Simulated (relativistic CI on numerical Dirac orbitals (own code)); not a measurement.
## Ts58+: sensitivity of the levels to the model

Base calculation: Dirac-Coulomb-Breit CI, KLI orbitals optimised for each configuration, model QED, unscaled Slater integrals.

CI space (outside the closed core [Ar] 3d10): 4s2 4p6 4d10 4f13, 4s2 4p6 4d9 4f14, 4s2 4p6 4d10 4f12 5s, 4s2 4p6 4d10 4f11 5s2, 4s2 4p5 4d10 4f14, 4s2 4p6 4d10 4f12 5p, 4s2 4p6 4d10 4f11 5s 5p, 4s2 4p6 4d9 4f13 5s, 4s2 4p6 4d9 4f12 5s2, 4s2 4p6 4d10 4f12 5d, 4s2 4p6 4d8 4f14 5s, 4s2 4p6 4d10 4f11 5s 5d, 4s2 4p6 4d10 4f11 5p2, 4s 4p6 4d10 4f14, 4s2 4p6 4d9 4f12 5s 5p, 4s2 4p6 4d9 4f13 5p, 4s2 4p6 4d10 4f12 5f, 4s2 4p6 4d8 4f14 5p, 4s2 4p6 4d10 4f11 5p 5d, 4s2 4p6 4d8 4f13 5s2, 4s2 4p6 4d10 4f12 6s, 4s2 4p6 4d10 4f12 5g, 4s2 4p6 4d9 4f12 5p2, 4s2 4p5 4d10 4f12 5s2, 4s2 4p6 4d8 4f14 5d, 4s2 4p6 4d9 4f13 5d, 4s2 4p6 4d10 4f11 5d2, 4s2 4p5 4d9 4f14 5s, 4s2 4p6 4d10 4f12 6p, 4s2 4p5 4d10 4f13 5s, 4s2 4p6 4d10 4f12 6d, 4s2 4p6 4d9 4f13 6s, 4s2 4p6 4d10 4f12 7s, 4p6 4d10 4f14 5s. Levels of other configurations are missing.

Variants: (1) configuration mixing switched off. Shifts of the energy above 4s2 4p6 4d10 4f13 2F°_7/2, in eV, for the lowest level and the first level of each name with at least 55 % of one term (blank where a level changes its place among those of its configuration and J or its character, or is not in the variant):

```
                       Level     Base    Δ(1)
   4s2 4p6 4d10 4f13 2F°_7/2    0.000   0.000
   4s2 4p6 4d10 4f13 2F°_5/2   48.746  -0.029
4s2 4p6 4d10 4f12 5s 4H_13/2  468.594  +0.131
4s2 4p6 4d10 4f12 5s 2H_11/2  471.105  +0.277
 4s2 4p6 4d10 4f12 5s 4F_9/2  471.210  +0.383
4s2 4p6 4d10 4f12 5s 4H_11/2  517.277  +0.114
 4s2 4p6 4d10 4f12 5s 4H_9/2  517.343  +0.287
 4s2 4p6 4d10 4f12 5s 4F_7/2  519.758  +0.421
 4s2 4p6 4d10 4f12 5s 4F_5/2  521.464  +0.446
4s2 4p6 4d10 4f12 5s 2I_13/2  530.382  +0.157
4s2 4p6 4d10 4f12 5s 2I_11/2  530.635  +0.345
 4s2 4p6 4d10 4f12 5s 4P_3/2  534.150  +0.706
 4s2 4p6 4d10 4f12 5s 2P_1/2  535.860  +0.709
 4s2 4p6 4d10 4f12 5s 4H_7/2  566.876  +0.362
```

At this charge energies of transitions that change n are usually good to better than 1 %, and those within a shell (Δn = 0) to a few per cent.

Ionisation energy from the two ground configurations alone: base 3675.54 eV.

LS names give the leading component of a level, which can be under half, so a name can repeat, a term be missing and a line seem to break the LS rules.

Time and hardware: of two timed runs behind this, the shorter took 15 s of wall time and the longer 16 s, on one thread (processor not recorded).
